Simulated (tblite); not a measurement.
Compound: C₇H₇N₂ (doublet state).
Geometry (GFN2-xTB, Å), atoms numbered from 1 in this order:
```xyz
16
C7H7N2 angstrom
C      2.4864   -0.5525   -0.0689
C      1.2013   -0.2750   -0.0419
C      0.0041   -0.8156   -0.7754
C     -0.8602    0.2694   -0.0875
C     -1.3821    1.2652   -0.9769
N     -1.7917    2.0645   -1.6858
C     -2.0055   -0.2456    0.7926
N     -2.3346   -1.4052    0.9379
C      0.3799    0.7324    0.7223
H      2.8812   -1.3221   -0.7094
H      3.1916   -0.0216    0.5475
H      0.0453   -0.7487   -1.8623
H     -0.2870   -1.8259   -0.4885
H     -2.4995    0.5871    1.3128
H      0.3072    0.5245    1.7903
H      0.6561    1.7779    0.5816
```

Computed values, GFN2-xTB/tblite, gas phase, harmonic and unscaled. The method is semi-empirical: single wavenumbers can be off by several per cent or more. One conformer, not necessarily the lowest. Open shells enter through the occupations alone, without spin polarisation, and single modes of such species can be off by tens of per cent.

Harmonic wavenumbers (cm⁻¹): 40.4, 59.7, 157.7, 164.3, 207.5, 279.9, 350.7, 381.0, 433.6, 487.8, 552.6, 589.3, 642.6, 777.3, 802.4, 857.7, 885.0, 898.0, 932.4, 935.9, 1032.2, 1038.2, 1050.7, 1072.1, 1156.6, 1197.5, 1203.0, 1224.2, 1246.6, 1400.8, 1426.2, 1435.9, 1780.8, 1828.6, 2386.3, 2791.0, 2980.3, 2992.9, 2993.7, 3003.5, 3108.0, 3135.3.

A = 2317, B = 1443, C = 1061 MHz; mass 119.061 u (most abundant isotopes); point group C1, symmetry number 1; spin multiplicity 2.

Task: Zero-point energy?

Result: ½Σν̃ = 25960 cm⁻¹ = 74.22 kcal/mol.

Task: What is S at 500 K and 1 bar for an ideal gas of classical rigid rotors and harmonic oscillators?

Result: Translation 42.83, rotation 30.44, vibration 42.96, spin (R ln 2) 1.38: S = 117.6 cal/(mol K).

Task: And Cp and H(500 K) − H(0)?

Result: Cp = 50.36 cal/(mol K), of which vibrations give 42.41 (their classical limit is 42 R = 83.5); H(500 K) − H(0) = 14.98 kcal/mol without the zero-point energy, 11.00 from vibrations.

Task: What must be added to the electronic energy to get the Gibbs energy at 500 K and 1 bar?

Result: ZPE + [H(500 K) − H(0)] − T·S = 74.22 + 14.98 − 58.80 = 30.40 kcal/mol.

Task: Which modes carry the vibrational entropy at 500 K?

Result: 40.4 cm⁻¹: 6.26; 59.7 cm⁻¹: 5.49; 157.7 cm⁻¹: 3.57; 164.3 cm⁻¹: 3.49; 207.5 cm⁻¹: 3.04; 279.9 cm⁻¹: 2.47 cal/(mol K); the other 36 give 18.62 together.

Task: Blend soft modes into free rotors: weight 1/[1 + (100 cm⁻¹/ν̃)⁴] for the oscillator and the rest for a rotor with moment μB/(μ + B), μ = h/(8π²ν), B = 10⁻⁴⁴ kg m². What vibrational entropy results?

Result: 39.40 cal/(mol K) in place of 42.96, which changes −T·S at 500 K by +1.78 kcal/mol.

Hindered rotation and anharmonicity are outside this model. Other conformers, if any are populated, would add a mixing term that is left out. The structure is chiral; the term R ln 2 for an equal mix with its mirror image is left out.

Time: 0.52 s wall. Hardware: an Arm Neoverse V1 with one thread, on a shared host. This covers the Hessian and the dipole derivatives.
